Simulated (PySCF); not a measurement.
The PySCF input:
```python
from pyscf import gto, scf, dft

mol = gto.M(
    atom='''
B    -1.219616   -0.116777   -0.411831
H    -1.804596   -0.746424    0.417949
H    -1.501985    0.912460   -0.948607
H    -1.633522   -0.783471   -1.312797
O     1.233239    0.143631    0.447445
C     0.195379    0.008712    0.053841
''',
    basis='6-31g',
    charge=1,
    spin=1,
    verbose=4,
)

mf = dft.UKS(mol)
mf.xc = 'bp86'
mf.kernel()
```

**Question.** What does this run give for the HOMO energy, <S^2>, number of basis functions, Mulliken (on the basis functions themselves) charges in atom order, total energy?

**Answer.** 
HOMO energy: -15.63 eV
<S^2>: 0.752
number of basis functions: 33
Mulliken (on the basis functions themselves) charges in atom order: B1 -0.21, H2 0.23, H3 0.23, H4 0.31, O5 0.02, C6 0.42
total energy: -139.502881 Ha

These values belong to the state on which the SCF converged, which isn't shown to be the lowest.
